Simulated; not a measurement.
Question: Isoelectronic series with 47 electrons, all held in the configuration [Kr] 4d10 5s1, which need not be the ground one along the series. Method: scalar-relativistic Kohn-Sham, BLYP, spin-polarised, spherical densities, finite nucleus; open shells are filled with parallel spins first (spin-orbit coupling, left out, can overturn this in heavy ions); Fermi nuclear charge, rms radius of each element as measured or else 0.836 A^(1/3) + 0.57 fm; computed with a radial shooting solver on a logarithmic mesh with Libxc functionals. Total energies (hartree) and orbital eigenvalues (hartree) (* marks an orbital that is empty in some or all of the ions):

ion,E (hartree),5s down*,5s up,4d down,4d up
Ag,-5316.51296,-0.15270,-0.17187,-0.26496,-0.27095
Cs8+,-7771.7196,-4.36360,-4.41179,-6.59074,-6.60438
Eu16+,-10762.4130,-11.75086,-11.81948,-17.55681,-17.57617
Lu24+,-14316.9102,-22.14422,-22.23237,-32.75515,-32.78019
Au32+,-18474.3423,-35.63489,-35.74261,-52.12089,-52.15187
Fr40+,-23286.2320,-52.41091,-52.53854,-75.65570,-75.69304
Lr56+,-35181.3558,-97.07626,-97.24550,-135.3637,-135.4159
Rg64+,-42499.1148,-125.9580,-126.1494,-171.6366,-171.6978

Estimate the row of Am48+.

Answer: E (hartree) -28822.5844; 5s down* -72.75501; 5s up -72.90308; 4d down -103.3885; 4d up -103.4329.

Run times: 9 timed runs behind this needed 0.2 to 0.26 s of wall time each (median 0.22 s), on one thread (processor not recorded).
